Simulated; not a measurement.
Reaction (ligand exchange at a B–C bond): `ClBC1C[SiH2]1` + NH₃ → `NBCl` + `C1C[SiH2]1`

Computed with an electronic-structure code on PBE0-D4/def2-TZVP structures; ΔE is electronic, products minus reactants. CBS: MP2 limit from def2 TZ/QZ plus the TZ coupled-cluster correction, frozen cores. This one scheme is used for every species. DFT in def2-TZVPP. B3LYP here is the variant with VWN-RPA as its local correlation; programs differ in this. One conformer a species, not always the lowest.

CCSD(T)/CBS gives -73.5 kJ/mol.

(1) Another level gave -76.4 kJ/mol. Which?
A. PBE0/def2-TZVPP
B. MP2/def2-TZVPP
C. B3LYP/def2-TZVPP
D. CCSD(T)/def2-TZVPP

Largest T1 diagnostic among the species: 0.011.

Answers

(1) D. CCSD(T)/def2-TZVPP -76.4, PBE0 -81.2, MP2/def2-TZVPP -71.0, B3LYP -91.1 kJ/mol.

The D4 term adds +9.9 kJ/mol with B3LYP and +5.5 kJ/mol with PBE0; it sums over pairs of atoms, weighted by their polarisabilities, and B3LYP, whose exchange is more repulsive, gets the larger term. In def2-TZVPP, CCSD(T) changes the Hartree–Fock value by +22.5 kJ/mol (the triples alone add +4.3 kJ/mol) and MP2 changes it by +27.9 kJ/mol.

CCSD(T)/CBS has its own doubt, a few kJ/mol and more with outer-core shells, so smaller differences from it don't rank the levels.

Wall-clock times of runs on species here (4 to 11 atoms): PBE0-D4/def2-TZVPP single point (4 runs), 0.46 to 3.5 s each on 2 to 4 threads; PBE0-D4/def2-TZVP vibrational analysis (3 runs), 7.5 s to 1.8 min each on 2 threads. They ran on various AMD EPYC, Arm Neoverse and Intel Xeon processors (where recorded). Some hosts were shared with other jobs. The program was a development build.
